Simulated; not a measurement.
The flerovium ion Fl4+ is in [Rn] 5f14 6d10. Calculated with a radial shooting solver on a logarithmic mesh with Libxc functionals: non-relativistic Kohn-Sham, PBE, spin-polarised, spherical densities, point nucleus. Open shells are filled with parallel spins first. One electron is removed from 6d, 5f, 6s, 6p in turn, with full relaxation. Which removal costs least, and what does each cost?

Answer. 6d 64.882 eV; 6p 111.38 eV; 6s 140.00 eV; 5f 173.74 eV. The 6d electron leaves first.

Cost: 5 timed runs behind this took 0.26 to 0.27 s of wall time each (median 0.26 s), on one thread (processor not recorded).
